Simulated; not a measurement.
Program: an electronic-structure code. Geometries: PBE0-D4/def2-TZVP. ΔE: electronic, gas phase. CCSD(T)/CBS is the MP2 limit (def2-TZVPP, def2-QZVPP) plus CCSD(T) − MP2 in def2-TZVPP, frozen cores. DFT in def2-TZVPP. Each species was taken in one conformer, which may not be the lowest. Close contacts that the SMILES don't draw, and that count in the energies: H···B 1.31 Å in `B[Si](B)(C)[SiH3]`.

Consider the cleavage of the B–Si bond: `B[Si](B)(C)[SiH3]` + `OB(S)Cl` → `BSB(O)Cl` + `B[SiH](C)[SiH3]`.

```csv
level,ΔE (kcal/mol)
PBE0,-6.7
MP2/def2-SVP,-14.6
CCSD(T)/def2-TZVPP,-14.1
CCSD/CBS(def2),-17.9
```

Q: What does CCSD(T)/CBS give? (Best estimate.)

A: the program gave: -13.4 kcal/mol. The listed levels differ from it by 6.7, -1.2, -0.7, -4.5 kcal/mol.

Q: What do rigid-rotor, harmonic-oscillator terms from PBE0-D4/def2-TZVP frequencies (298.15 K, 1 bar) make of the CCSD(T)/CBS value? (Best estimate.)

A: the program gave: ΔZPE = -1.3 kcal/mol, ΔH = -14.1 kcal/mol, ΔS = 28 J/(mol·K), ΔG = -16.1 kcal/mol. Modes under 50 cm⁻¹ make the entropy rough.

Largest T1 diagnostic among the species: 0.014.

The D4 term adds +1.6 kcal/mol with B3LYP and +0.8 kcal/mol with PBE0; it sums over pairs of atoms, weighted by their polarisabilities, and B3LYP, whose exchange is more repulsive, gets the larger term. From BLYP to BHLYP (50 % exact exchange), in def2-TZVPP and without D4, ΔE moves by −8.6 kcal/mol. At CCSD(T), def2-SVP lies −4.4 kcal/mol from the extrapolated value and def2-TZVPP −0.8 kcal/mol.

B3LYP here is the variant with VWN-RPA as its local correlation; programs differ in this.

CCSD(T)/CBS has its own doubt, a few kJ/mol and more with outer-core shells, so smaller differences from it don't rank the levels.

Wall-clock times of runs on species here (6 to 15 atoms): PBE0-D4/def2-TZVPP single point (4 runs), 2.7 to 4.8 s each; MP2/def2-QZVPP single point (4 runs), 13 to 43 s each; PBE0-D4/def2-TZVP relaxation (4 runs), 20 to 53 s each; PBE0-D4/def2-TZVP vibrational analysis (4 runs), 72 s to 3.2 min each. They ran on 2 to 4 threads of Arm Neoverse V1 or Intel Xeon Platinum 8488C (where recorded). Some hosts were shared with other jobs. The program was a development build.
